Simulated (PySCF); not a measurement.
Electron correlation in Mt⁹²⁺ (meitnerium, charge +92)

[Ne] 3s2 3p5, 2P determinant. Calculation: PySCF 2.14, in an even-tempered Gaussian basis (16 s from 38 bohr⁻², ratio 2.5; 13 p from 49 bohr⁻², ratio 2.5; 4 d from 190 bohr⁻², ratio 2.7; 4 f from 290 bohr⁻², ratio 2.7); the spin-free X2C one-electron Hamiltonian (Gaussian nucleus). Frozen: 1s2; 15 electrons correlated; the 18 highest virtual orbitals of each spin left out.

```csv
level,correlation energy (mhartree)
CCSD,-767.76
(T),-0.27
CCSD(T),-768.03
```

Diagnostics: T1 = 8.4e-05, D1 = 0.0003, largest double amplitude 0.007.

Spin-orbit coupling, absent here, splits the open shell strongly.

Cost of the coupled-cluster step: roughly 90 core-seconds, for 15 correlated electrons.

Iterations:

```
CC2 = 0
CCSD nocc = (np.int64(8), np.int64(7)), nmo = (84, 84)
frozen orbitals [[0, 85, 86, 87, 88, 89, 90, 91, 92, 93, 94, 95, 96, 97, 98, 99, 100, 101, 102], [0, 85, 86, 87, 88, 89, 90, 91, 92, 93, 94, 95, 96, 97, 98, 99, 100, 101, 102]]
max_cycle = 100
direct = 0
conv_tol = 1e-08
conv_tol_normt = 1e-06
diis_space = 8
diis_start_cycle = 0
Init t2, MP2 energy = -0.762201593584024
Init E_corr(UCCSD) = -0.762201593584024
cycle = 1  E_corr(UCCSD) = -0.767278835101544  dE = -0.00507724152  norm(t1,t2) = 0.00143763
cycle = 2  E_corr(UCCSD) = -0.767729447046851  dE = -0.000450611945  norm(t1,t2) = 0.000112035
cycle = 3  E_corr(UCCSD) = -0.767761697221377  dE = -3.22501745e-05  norm(t1,t2) = 9.55953e-06
cycle = 4  E_corr(UCCSD) = -0.767761567884713  dE = 1.29336664e-07  norm(t1,t2) = 1.83853e-07
cycle = 5  E_corr(UCCSD) = -0.767761566131794  dE = 1.7529197e-09  norm(t1,t2) = 2.15372e-09
UCCSD converged
E(UCCSD) = -31578.73716997541  E_corr = -0.7677615661317936
UCCSD(T) correction = -0.000265112203142223
```

At this charge the one-electron X2C treatment keeps the bare 1/r₁₂, with no two-electron picture change or Breit term. The effect here is smaller than on the frozen 1s shell; and a scalar Hamiltonian misses the large spin-orbit splitting of the p shells, which matters for ns² → np² pairs.
